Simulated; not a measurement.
Reaction (hydrogenolysis of a Ge–C bond): `[CH3][GeH2][SiH2]N` + H₂ → `N[SiH2][GeH3]` + CH₄

Isolated molecules relaxed with PBE0-D4/def2-TZVP; ΔE leaves out vibrations. CCSD(T)/CBS is the MP2 limit (def2-TZVPP, def2-QZVPP) plus CCSD(T) − MP2 in def2-TZVPP, frozen cores. This one scheme is used for every species. Functionals use def2-TZVPP. B3LYP here is the variant with VWN-RPA as its local correlation; programs differ in this. For Ge outer-core shells are correlated without core-valence functions, which leaves a few kJ/mol of doubt a bond. Scalar relativity is left out up to krypton. One conformer a species, not always the lowest.

```json
{"level": "PBE-D4", "ΔE (kJ/mol)": "-41.3", "difference from CCSD(T)/CBS": "0.1"}
{"level": "r2SCAN-D4", "ΔE (kJ/mol)": "-43.6", "difference from CCSD(T)/CBS": "-2.2"}
{"level": "ωB97M-V", "ΔE (kJ/mol)": "-45.4", "difference from CCSD(T)/CBS": "-4.0"}
{"level": "B2PLYP", "ΔE (kJ/mol)": "-48.6", "difference from CCSD(T)/CBS": "-7.2"}
{"level": "revPBE", "ΔE (kJ/mol)": "-47.6", "difference from CCSD(T)/CBS": "-6.2"}
{"level": "B3LYP", "ΔE (kJ/mol)": "-54.4", "difference from CCSD(T)/CBS": "-13.0"}
{"level": "r2SCANh", "ΔE (kJ/mol)": "-46.4", "difference from CCSD(T)/CBS": "-5.0"}
{"level": "BHLYP", "ΔE (kJ/mol)": "-58.0", "difference from CCSD(T)/CBS": "-16.6"}
{"level": "MP2/def2-TZVPP", "ΔE (kJ/mol)": "-36.5", "difference from CCSD(T)/CBS": "4.9"}
{"level": "CCSD/CBS(def2)", "ΔE (kJ/mol)": "-45.7", "difference from CCSD(T)/CBS": "-4.3"}
{"level": "CCSD(T)/CBS", "ΔE (kJ/mol)": "-41.4", "difference from CCSD(T)/CBS": "0"}
```

Largest T1 diagnostic among the species: 0.011.

From BLYP to BHLYP (50 % exact exchange), in def2-TZVPP and without D4, ΔE moves by −5.6 kJ/mol. At CCSD(T), def2-SVP lies −16.6 kJ/mol from the extrapolated value and def2-TZVPP −1.1 kJ/mol.

CCSD(T)/CBS has its own doubt, a few kJ/mol and more with outer-core shells, so smaller differences from it don't rank the levels.

Wall times of runs on species here (2 to 13 atoms): PBE-D4/def2-TZVPP single point (4 runs), 0.1 to 3.5 s each; r2SCAN-D4/def2-TZVPP single point (4 runs), 0.2 to 6.5 s each; PBE0-D4/def2-TZVP relaxation (4 runs), 0.15 to 37 s each; PBE0-D4/def2-TZVP vibrational analysis (4 runs), 0.15 s to 3.4 min each. They ran on 2 to 4 threads of Arm Neoverse V1 or Intel Xeon Platinum 8259CL (where recorded). Some hosts were shared, and the program was a development build.
